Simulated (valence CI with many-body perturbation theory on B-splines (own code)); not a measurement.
Energy levels of Lr XXII

Level of theory: relativistic CI+MBPT: four valence electrons over a frozen Dirac-Fock core [Xe] 4f14 5d10, a basis of 7 s, 7 p, 7 d, 7 f, 4 g, 2 h functions for each j, with the one-electron correlation potential Σ1, the two-electron term Σ2, the three-electron term Σ3, Breit, model QED; selected CI, second order for the rest, scaled by the run's own slope (own B-spline code, finite nucleus).

No measured levels were compared; by estimate terms of the open shell hold to a few per cent of their energy, and close levels can change places; configurations with another count of f electrons can be misplaced by thousands of cm⁻¹.

Levels 91 to 135 of 209, with energies above the lowest level, (5f5/2^2 6s^2) J=4. "Leading %" is the weight of the configuration and term that name the level; weights of strongly mixed levels are sums over their largest components and can fall short. In the jj column 3d3/2^4 stands for four electrons in 3d with j = 3/2. Lifetimes count E1, E2, E3, M1 and M2 decay at the calculated energies, and are blank where another channel may lead or the interval is too uncertain; long ones can be off by a factor of two.

```tsv
No.	Configuration	Term	J	E (eV)	Leading %	Lifetime	Leading jj
91	5f3 6s	3D°	1	30.862	44	227 ns	5f7/2^3 6s (91 %)
92	5f3 6s	1G°	4	31.226	69	138 ns	5f5/2 5f7/2^2 6s (61 %)
93	5f3 6s	1H°	5	31.418	40	116 ns	5f7/2^3 6s (86 %)
94	5f3 6s	3D°	3	31.427	44	66.9 ns	5f7/2^3 6s (55 %)
95	5f2 6s 6p	5I°	4	31.991	57	1.57 ns	5f5/2^2 6s 6p1/2 (96 %)
96	5f3 6s	1D°	2	32.147	45	131 ns	5f7/2^3 6s (58 %)
97	5f4	5I	4	32.955	58	1.12 μs	5f5/2^4 (82 %)
98	5f2 6s 6p	5G°	2	33.814	54	2.64 ns	5f5/2^2 6s 6p1/2 (90 %)
99	5f2 6s 6p	5I°	5	34.476	39	282 ps	5f5/2^2 6s 6p1/2 (86 %)
100	5f4	3F	2	35.056	33	80.4 ns	5f5/2^4 (94 %)
101	5f3 6s	3F°	2	35.377	89	71.7 ns	5f5/2 5f7/2^2 6s (64 %)
102	5f2 6s 6p	5H°	3	35.413	27	401 ps	5f5/2^2 6s 6p1/2 (59 %)
103	5f3 6s	3F°	4	35.472	56	1.19 ns	5f7/2^3 6s (59 %)
104	5f3 6s	3F°	3	35.616	46	705 ps	5f5/2 5f7/2^2 6s (36 %)
105	5f4	5I	5	35.747	80	3.24 μs	5f5/2^3 5f7/2 (89 %)
106	5f2 6s 6p	3G°	4	36.014	15	316 ps	5f5/2^2 6s 6p1/2 (71 %)
107	5f2 6s 6p	5G°	3	36.175	47	308 ps	5f5/2^2 6s 6p1/2 (69 %)
108	5f2 6s 6p	3D°	1	36.822	45	222 ps	5f5/2^2 6s 6p1/2 (86 %)
109	5f3 6s	1F°	3	36.904	78	19.7 ns	5f7/2^3 6s (51 %)
110	5f2 6s 6p	3D°	2	36.941	29	272 ps	5f5/2^2 6s 6p1/2 (86 %)
111	5f2 6s 6p	5H°	5	36.959	22	1.10 ns	5f5/2 5f7/2 6s 6p1/2 (89 %)
112	5f4	3G	4	37.262	25	205 ns	5f5/2^3 5f7/2 (80 %)
113	5f4	5I	6	37.308	58	1.07 μs	5f5/2^3 5f7/2 (70 %)
114	5f2 6s 6p	3G°	4	37.365	25	1.54 ns	5f5/2 5f7/2 6s 6p1/2 (96 %)
115	5f4	5F	1	37.385	67	217 ns	5f5/2^3 5f7/2 (95 %)
116	5f2 6s 6p	5F°	3	37.781	22	584 ps	5f5/2 5f7/2 6s 6p1/2 (76 %)
117	5f4	3K	7	37.995	37	785 ns	5f5/2^3 5f7/2 (82 %)
118	5f4	5F	3	38.031	42	154 ns	5f5/2^3 5f7/2 (94 %)
119	5f4	5G	2	38.159	45	130 ns	5f5/2^3 5f7/2 (94 %)
120	5f2 6s 6p	5D°	0	38.218	61	14.6 ns	5f5/2^2 6s 6p1/2 (88 %)
121	5f4	5G	3	38.351	49	116 ns	5f5/2^3 5f7/2 (96 %)
122	5f2 6s 6p	5I°	6	38.393	38	414 ps	5f5/2 5f7/2 6s 6p1/2 (88 %)
123	5f4	3K	8	38.424	27	429 ns	5f5/2^3 5f7/2 (90 %)
124	5f4	5S	2	38.793	34	464 ns	5f5/2^3 5f7/2 (84 %)
125	5f4	3P	0	39.212	50	333 ns	5f5/2^4 (88 %)
126	5f2 6s 6p	3D°	2	39.293	24	815 ps	5f5/2 5f7/2 6s 6p1/2 (87 %)
127	5f4	3G	5	39.492	29	106 ns	5f5/2^3 5f7/2 (78 %)
128	5f2 6s 6p	3I°	5	39.800	31	197 ps	5f5/2 5f7/2 6s 6p1/2 (94 %)
129	5f2 6s 6p	3G°	4	39.946	21	262 ps	5f5/2 5f7/2 6s 6p1/2 (90 %)
130	5f2 6s 6p	5D°	1	40.066	70	681 ps	5f5/2 5f7/2 6s 6p1/2 (70 %)
131	5f4	3K	6	40.102	52	394 ns	5f5/2^2 5f7/2^2 (78 %)
132	5f2 6s 6p	3H°	6	40.170	32	561 ps	5f5/2 5f7/2 6s 6p1/2 (74 %)
133	5f4	5F	4	40.262	41	86.8 ns	5f5/2^3 5f7/2 (58 %)
134	5f2 6s 6p	3G°	5	40.280	29	248 ps	5f5/2 5f7/2 6s 6p1/2 (96 %)
135	5f2 6s 6p	3F°	4	40.491	26	238 ps	5f5/2 5f7/2 6s 6p1/2 (95 %)
```

Where two levels of one J and parity lie close, their mixing, g and order are uncertain.

Run time: the run behind this took 7.3 min of wall time on one thread of Intel Xeon at 2.3 GHz. The host was shared, so the time is rough.
